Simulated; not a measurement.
One change: `CN[Si](O)(F)Cl` becomes `C=N[Si](O)(F)Cl`.

PBE0-D4/def2-TZVP geometries, multiplicity 1. Each molecule was computed in one conformer, which needn't be the lowest.

| property | `CN[Si](O)(F)Cl` |
| --- | --- |
| HOMO–LUMO gap (ωB97M-V/def2-TZVPP) / eV | 11.82 |
| HOMO–LUMO gap (PBE0/def2-TZVPP) / eV | 7.99 |
| HOMO energy (PBE0/def2-TZVPP) / eV | -7.50 |
| HOMO energy (PBE/def2-TZVPP) / eV | -6.06 |
| LUMO energy (ωB97M-V/def2-TZVPP) / eV | 1.98 |
| size of the dipole moment (PBE/def2-TZVPP) / D | 3.15 |

(1) Give the same properties after the change, and the shifts. (Best estimate.)

Answers

(1) The calculation gave: 
```json
{"property": "HOMO–LUMO gap (ωB97M-V/def2-TZVPP) / eV", "`C=N[Si](O)(F)Cl`": "10.93", "shift": "-0.89"}
{"property": "HOMO–LUMO gap (PBE0/def2-TZVPP) / eV", "`C=N[Si](O)(F)Cl`": "6.32", "shift": "-1.67"}
{"property": "HOMO energy (PBE0/def2-TZVPP) / eV", "`C=N[Si](O)(F)Cl`": "-7.80", "shift": "-0.30"}
{"property": "HOMO energy (PBE/def2-TZVPP) / eV", "`C=N[Si](O)(F)Cl`": "-6.32", "shift": "-0.26"}
{"property": "LUMO energy (ωB97M-V/def2-TZVPP) / eV", "`C=N[Si](O)(F)Cl`": "0.78", "shift": "-1.20"}
{"property": "size of the dipole moment (PBE/def2-TZVPP) / D", "`C=N[Si](O)(F)Cl`": "2.11", "shift": "-1.04"}
```

With PBE0 the HOMO falls by 0.30 eV and the LUMO falls by 1.97 eV, so the gap narrows by about 1.67 eV. PBE moves the HOMO by -0.26 eV and ωB97M-V by -0.31 eV. Dipoles are sizes alone; their direction can turn.

Positive LUMOs are unbound, so they and the gaps depend on the basis.

Wall-clock times of runs on species here (9 to 11 atoms): PBE0-D4/def2-TZVPP single point (2 runs), 3 to 3.5 s each; B97M-V/def2-TZVPP single point, 8.5 s; wB97M-V/def2-TZVPP single point (2 runs), 11 to 13 s each; PBE0-D4/def2-TZVP relaxation (2 runs), 47 to 56 s each; PBE0-D4/def2-TZVP vibrational analysis, 2.2 min. They ran on 4 threads of Arm Neoverse V2. The hosts were shared with other jobs. The program was a development build.
